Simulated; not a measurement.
Coupled-cluster diagnostics for W(NH)2(OMe)2 (C2H8N2O2W).

Geometry of the singlet (PBE-D4/def2-SVP):

```
atom   x (Å)   y (Å)   z (Å)
  W1   0.197   0.120   0.047
  N2   0.918   0.811   1.510
  H3   1.597   1.314   2.085
  N4   1.269   0.441  -1.327
  H5   2.100   0.800  -1.802
  O6  -1.486   0.947  -0.281
  C7  -2.006   2.201  -0.643
  H8  -1.550   2.571  -1.589
  H9  -1.827   2.957   0.155
 H10  -3.103   2.109  -0.796
 O11   0.013  -1.761   0.272
 C12   0.809  -2.888   0.537
 H13   1.567  -3.044  -0.263
 H14   0.161  -3.789   0.584
 H15   1.340  -2.788   1.511
```

In the def2 sets W takes a core potential; there is no spin–orbit coupling. Correlated methods freeze 6 core orbitals; core or outer-core shells of W are correlated, in sets that lack core-valence functions.

(1) Estimate the CCSD(T) correlation energy, the shares of MP2 and (T), T1 and the reference's ⟨S²⟩ for: charge 0, singlet, own geometry in def2-SVP; and the rough time on 4 threads of Arm Neoverse V2 on a shared host.

## Answers

(1) 
```csv
state,basis,correlation (eV),MP2 share (%),(T) share (%),T1,⟨S²⟩ (pure),wall time
"charge 0, singlet, own geometry",def2-SVP,-39.154,96.5,4.2,0.019,0.00 (0.00),80 s
```
Customary marks for T1 are 0.02 (closed shells), 0.045 (open shells) and about 0.05 (3d metals). T1 stays under 0.02 throughout.
